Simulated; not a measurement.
Electron density at the nucleus (e/bohr^3) across the periodic table, neutral atoms in their NIST ground configurations, period by period with the f blocks last; some elements are not shown. Method: scalar-relativistic Kohn-Sham, PBEsol, spin-polarised, spherical densities, finite nucleus; open shells are filled with parallel spins first (spin-orbit coupling, left out, can overturn this in heavy ions); Fermi nuclear charge, rms radius of each element as measured or else 0.836 A^(1/3) + 0.57 fm; computed with a radial shooting solver on a logarithmic mesh with Libxc functionals.

He 3.61
Li 13.9  Be 35.6  B 72.6  C 129  N 210  O 320  F 463  Ne 645
Mg 1.16e+03  Al 1.5e+03  Si 1.91e+03  P 2.39e+03  S 2.95e+03  Cl 3.59e+03  Ar 4.34e+03
K 5.2e+03  Ca 6.18e+03  Sc 7.28e+03  Ti 8.52e+03  V 9.92e+03  Cr 1.15e+04  Mn 1.32e+04  Fe 1.52e+04  Co 1.73e+04  Ni 1.97e+04  Cu 2.24e+04  Zn 2.53e+04  Ga 2.85e+04  Ge 3.2e+04  As 3.59e+04  Se 4.02e+04  Br 4.49e+04  Kr 5e+04
Rb 5.57e+04  Sr 6.19e+04  Zr 7.6e+04  Nb 8.39e+04  Mo 9.25e+04  Tc 1.02e+05  Ru 1.12e+05  Rh 1.24e+05  Pd 1.36e+05  Ag 1.49e+05  Cd 1.63e+05  In 1.79e+05  Sn 1.96e+05  Sb 2.15e+05  Te 2.35e+05  I 2.57e+05  Xe 2.8e+05
Cs 3.06e+05  Ba 3.34e+05  Lu 1.18e+06  Hf 1.28e+06  Ta 1.39e+06  W 1.51e+06  Re 1.65e+06  Os 1.79e+06  Ir 1.95e+06  Pt 2.11e+06  Au 2.3e+06  Hg 2.5e+06  Tl 2.72e+06  Pb 2.95e+06  Bi 3.21e+06  Po 3.48e+06  At 3.8e+06  Rn 4.09e+06
Fr 4.45e+06  Ra 4.84e+06  Lr 1.78e+07  Rf 1.95e+07  Db 2.13e+07  Sg 2.34e+07  Bh 2.56e+07  Hs 2.82e+07
La 3.64e+05  Ce 3.97e+05  Pr 4.33e+05  Nd 4.72e+05  Pm 5.13e+05  Sm 5.56e+05  Eu 6.05e+05  Gd 6.57e+05  Tb 7.19e+05  Dy 7.77e+05  Ho 8.46e+05  Er 9.18e+05  Tm 1e+06  Yb 1.08e+06
Ac 5.3e+06  Th 5.72e+06  Pa 6.29e+06  U 6.76e+06  Np 7.46e+06  Pu 8.01e+06  Am 8.74e+06  Cm 9.64e+06  Bk 1.05e+07  Cf 1.15e+07  Es 1.25e+07  Fm 1.37e+07  Md 1.49e+07  No 1.63e+07

Cost: 105 timed runs behind this took 0.06 to 4.9 s of wall time each (median 0.27 s), on one thread (processor not recorded).
